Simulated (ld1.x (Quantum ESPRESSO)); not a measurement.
# Pseudopotential generation for vanadium: PAW, PBE, non-relativistic.

* Element: V
* Generator: ld1.x (Quantum ESPRESSO) 7.5
* Type: PAW
* Functional: PBE
* Relativity: non-relativistic
* Frozen core: [Ar]
* Valence charge: 5
* Reference configuration: 3d2 4s0 4p0 (charge +3)
* Partial waves: 4s (bound, empty): rcut 1.65, rcutus 1.95 bohr; 4s channel at -1.3 Ry: rcut 1.65, rcutus 1.95 bohr; 4p (bound, empty): rcut 2.05, rcutus 2.65 bohr; 4p channel at 2.3 Ry: rcut 2.05, rcutus 2.65 bohr; 3d (bound): rcut 1.50, rcutus 1.80 bohr; 3d channel at -2.3 Ry: rcut 1.50, rcutus 1.80 bohr
* Local potential: all-electron potential smoothed inside 1.40 bohr (lloc = -1)
* Core correction: a·sin(br)/r model core, default radius (ld1.x builds one for every PAW set, though the input has nlcc=.false.)
* Augmentation charge: PSQ, inside the norm-conserving radii

All-electron outer shells of the reference configuration (PBE, non-relativistic, ld1.x):

| shell | level (eV) | outermost node (bohr) | outermost maximum (bohr) |
| --- | --- | --- | --- |
| 3p | -77.13 | 0.35 | 0.84 |
| 3d | -37.16 | – | 0.85 |
| 4s | -27.58 | 1.14 | 2.29 |
| 4p | -21.79 | 1.22 | 2.59 |

Does the generator finish with these settings?

Yes, a potential is produced.

Is the overlap operator S = 1 + Σ q|β⟩⟨β| positive definite (Bessel basis up to 400 Ry)?

No: its lowest eigenvalue is -0.080, in the s channel, so the generalised eigenproblem breaks down once the basis is large enough.

Test run stopped at test 2 of 7 (negative rho), 1 before it not solved. Not counted: 3d3 4s2 4p0 (solver errors, printed error -159 eV).

The ghost test of this file was not conclusive. Its overlap operator is not positive definite in a basis up to 400 Ry (lowest eigenvalue s -0.08), so the file is unfit for use: the generalised eigenproblem breaks down once the basis is large enough, and its test numbers describe a broken file.

Cost: the run behind this took 0.95 s of wall time on one thread (processor not recorded).
